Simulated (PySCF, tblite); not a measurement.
Isomers of C6H6FP. Level: GFN2-xTB in tblite, geometry and Hessian alike; calculated harmonic values, unscaled, isolated species. Against measured fundamentals such values can be off by several per cent, at times by over 20. One conformer each.

Electronic energies: PBE0/pcSseg-1 single points on the GFN2-xTB geometries (PySCF, gas phase).

```tsv
SMILES	electronic energy, lowest = 0 (kcal/mol)
Cc1cc(F)ccp1	1.3
Cc1pcccc1F	0.0
Cc1cccc(F)p1	4.4
Cc1cpccc1F	0.2
C=CP=C=C(F)C=C	70.3
```

**Question.** How do GFN2-xTB zero-point energies change the relative energies?

**Answer.** 
```
        SMILES  ZPE (kcal/mol)  of it from modes above 1550 cm⁻¹  electronic (kcal/mol)  with ZPE, lowest = 0 (kcal/mol)  lowest mode (cm⁻¹)  rings
    Cc1pcccc1F            63.3                              28.3                    0.0                              0.0                  85      1
    Cc1cpccc1F            63.3                              28.3                    0.2                              0.2                  58      1
  Cc1cc(F)ccp1            63.2                              28.3                    1.3                              1.2                  60      1
  Cc1cccc(F)p1            63.3                              28.3                    4.4                              4.4                  66      1
C=CP=C=C(F)C=C            60.4                              33.8                   70.3                             67.4                  49      0
```

The zero-point energies span 2.9 kcal/mol, from `C=CP=C=C(F)C=C` to `Cc1cccc(F)p1`. The order is unchanged.

**Question.** And how do the electronic energies of GFN2-xTB itself compare?

**Answer.** `Cc1pcccc1F` 0.6; `Cc1cpccc1F` 0.0; `Cc1cc(F)ccp1` 0.7; `Cc1cccc(F)p1` 2.2; `C=CP=C=C(F)C=C` 73.6 kcal/mol, lowest = 0. Against the energies above, taken from the same isomer `Cc1pcccc1F`, the largest difference is 2.8 kcal/mol.

**Question.** What do entropy and thermal enthalpy add at 298.15 K and 1 bar (rigid rotor, harmonic oscillator, one conformer each)?

**Answer.** 
```json
{"SMILES": "Cc1pcccc1F", "point group": "Cs", "symmetry number": "1", "S (cal/(mol K))": "86.6", "H − H(0) (kcal/mol)": "5.43", "ZPE + H − H(0) − TS (kcal/mol)": "42.9"}
{"SMILES": "Cc1cc(F)ccp1", "point group": "Cs", "symmetry number": "1", "S (cal/(mol K))": "87.3", "H − H(0) (kcal/mol)": "5.46", "ZPE + H − H(0) − TS (kcal/mol)": "42.6"}
{"SMILES": "Cc1cccc(F)p1", "point group": "Cs", "symmetry number": "1", "S (cal/(mol K))": "87.2", "H − H(0) (kcal/mol)": "5.47", "ZPE + H − H(0) − TS (kcal/mol)": "42.8"}
{"SMILES": "C=CP=C=C(F)C=C", "point group": "C1", "symmetry number": "1", "S (cal/(mol K))": "98.0", "H − H(0) (kcal/mol)": "6.61", "ZPE + H − H(0) − TS (kcal/mol)": "37.8"}
```

Not tabulated: `Cc1cpccc1F` (point group not settled).

Wall time of the runs with 14 atoms in the input, where recorded: PBE0/pcSseg-1 NMR shielding in PySCF (5 runs), 18 to 85 s each. They ran on one thread of Arm Neoverse V2 (where recorded). Some hosts were shared with other jobs.
